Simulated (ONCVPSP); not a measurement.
**Scattering properties, ONCV potential for cerium**

```
Element                 : cerium (Ce)
Generator               : ONCVPSP 4.0.1
Type                    : optimised norm-conserving Vanderbilt (ONCV)
Functional              : PBE
Relativity              : scalar-relativistic
Frozen core             : [Kr] 4d10
Valence charge          : 12
Reference configuration : 4f1 5s2 5p6 5d1 6s1.5 (charge +0.5)
Partial waves           : 5s+6s: rc 2.70 bohr, ncon 4, nbas 7, qcut 4 1/bohr, 2 projectors; 5p: rc 2.25 bohr, ncon 4, nbas 7, qcut 6 1/bohr, 1 projector; 5d: rc 2.40 bohr, ncon 4, nbas 8, qcut 4.5 1/bohr, 2 projectors, debl 2.9 Ha; 4f: rc 1.55 bohr, ncon 5, nbas 9, qcut 11.3 1/bohr, 2 projectors, debl 1.9 Ha
Local potential         : polynomial inside 1.00 bohr (lpopt 5, dvloc0 0 Ha)
Core correction         : Teter function, fcfact 5.75, rcfact 1.05
```

The phase is arctan(r·R′/R) of the radial function R(r), unwrapped; energies in Ha, scanned from -3 to 5 Ha. A pole is an energy at which the radial function vanishes at the test radius. The pseudo phase is shifted by a multiple of π to meet the all-electron one at the reference energy, and phase errors are pseudo minus all-electron; the curves can meet again beyond the range given. Levels narrower than the energy grid can be missing from the lists of poles.

```
channel  radius (bohr)  reference energy (Ha)  poles, all-electron      poles, pseudo  unbroken range about the reference energy with phases within 0.05 rad  phase error 1 Ha above the reference energy (rad)
      s           2.74                  -0.22          -1.50, 1.93  -1.50, 1.82, 4.26                                                              below 2.5                                             -0.003
      p           2.28                  -0.96          -0.36, 4.99        -0.36, 4.35                                                              below 1.1                                             -0.002
      d           2.43                  -0.21                 0.76         0.76, 4.65                                                              below 4.6                                             -0.001
      f           1.57                  -0.30                 0.23               0.23                                                        the whole range                                             +0.000
```

Note: ghosts flagged at negative energy: s at -193.3 eV, p at -89.5 eV; GHOST(+) flagged for d at 131.8 eV. A true bound ghost makes a file unfit for plane-wave use.

Phases in the p channel:

| E (Ha) | all-electron | pseudo |
| --- | --- | --- |
| -2.98 | 1.277 | 1.281 |
| -2.54 | 1.212 | 1.214 |
| -2.10 | 1.083 | 1.085 |
| -1.66 | 0.684 | 0.685 |
| -1.22 | -0.756 | -0.756 |
| -0.78 | -1.390 | -1.390 |
| -0.34 | -1.577 | -1.578 |
| 0.10 | -1.688 | -1.691 |
| 0.54 | -1.798 | -1.806 |
| 0.98 | -1.968 | -1.996 |
| 1.42 | -2.393 | -2.543 |
| 1.86 | -3.555 | -3.824 |
| 2.30 | -4.231 | -4.335 |
| 2.74 | -4.447 | -4.505 |
| 3.18 | -4.547 | -4.591 |
| 3.62 | -4.607 | -4.646 |
| 4.06 | -4.649 | -4.688 |
| 4.50 | -4.681 | -4.724 |
| 4.94 | -4.709 | -4.761 |

The ONCVPSP run behind this needed 4.1 s of wall time on one thread (processor not recorded).
